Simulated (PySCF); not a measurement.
C₂H₂BBr.
SMILES with atom numbers: `[CH:1]#[C:2][BH:3][Br:4]` (hydrogens: H5 on C1; H6 on B3)

Cartesian coordinates in Å at the PBE0-D3(BJ)/def2-SVP level; atoms count from 1:
```xyz
6
C2H2BBr angstrom
C      1.662   -0.058   -0.029
C      0.447    0.045   -0.003
B     -1.054    0.198    0.027
Br    -2.172   -1.332   -0.141
H      2.733   -0.151   -0.052
H     -1.592    1.266    0.154
```

Method used: core-valence-separated Tamm–Dancoff BHandHLYP/aug-pcX-1 (pcseg-1 on H, def2-SVPD on Br) in PySCF, non-relativistic, gas phase, PBE0-D3(BJ)/def2-SVP geometry.

Computed carbon K-edge spectrum, Gaussian lines of 0.3 eV full width, highest printed point 100; it ends one width below the last computed root. The energies are unshifted.

```tsv
photon energy (eV)	absorption
281.7	3
281.8	18
281.9	57
282.0	100
282.1	96
282.2	50
282.3	14
282.4	2
282.5	0
282.6	1
282.7	10
282.8	36
282.9	74
283.0	83
283.1	50
283.2	16
283.3	3
283.4	0
283.5	1
283.6	9
283.7	34
283.8	68
283.9	74
284.0	43
284.1	13
284.2	2
284.3	0
284.4	0
284.5	0
284.6	0
284.7	0
284.8	0
284.9	2
285.0	10
285.1	35
285.2	66
285.3	67
285.4	37
285.5	11
285.6	2
285.7	0
285.8	0
285.9	0
286.0	0
286.1	1
286.2	4
286.3	11
286.4	18
286.5	16
286.6	8
286.7	2
286.8	0
286.9	0
287.0	2
287.1	5
287.2	8
287.3	9
287.4	6
```

Task: Where are the maxima, and which lines make them up?

Result: 6 maxima:
- 282.0 eV: C1 (terminal alkyne carbon), 282.04 eV, f = 0.071, 1s→π*, 97 % of the height at the exact maximum
- 283.0 eV: C2 (alkyne carbon), 282.97 eV, f = 0.059, 100 % of the height at the exact maximum
- 283.9 eV: C1 (terminal alkyne carbon), 283.86 eV, f = 0.054, 100 % of the height at the exact maximum
- 285.3 eV: C2 (alkyne carbon), 285.25 eV, f = 0.050, 100 % of the height at the exact maximum
- 286.4 eV: C1 (terminal alkyne carbon), 286.42 eV, f = 0.012, 93 % of the height at the exact maximum
- 287.3 eV: C2 (alkyne carbon), 287.22 eV, f = 0.003, 41 % of the height at the exact maximum; C1 (terminal alkyne carbon), 287.35 eV, f = 0.003, 38 % of the height at the exact maximum; C2 (alkyne carbon), 287.19 eV, f = 0.002, 21 % of the height at the exact maximum

Roots within 0.03 eV on the same or equivalent atoms count as one line; shares under 12 % aren't listed.

Vibrational structure and lifetime widths aren't in the curve. The ionisation threshold wasn't computed; near and above it a finite basis only mimics Rydberg series and continuum. The BHandHLYP/aug-pcX-1 (pcseg-1 on H, def2-SVPD on Br) calculation is non-relativistic and has no spin–orbit coupling, an omission that weighs most on bromine.

Hardware: one thread of an Arm Neoverse N1, shared host. Cost: 10 s, 0.59 GiB resident at most.
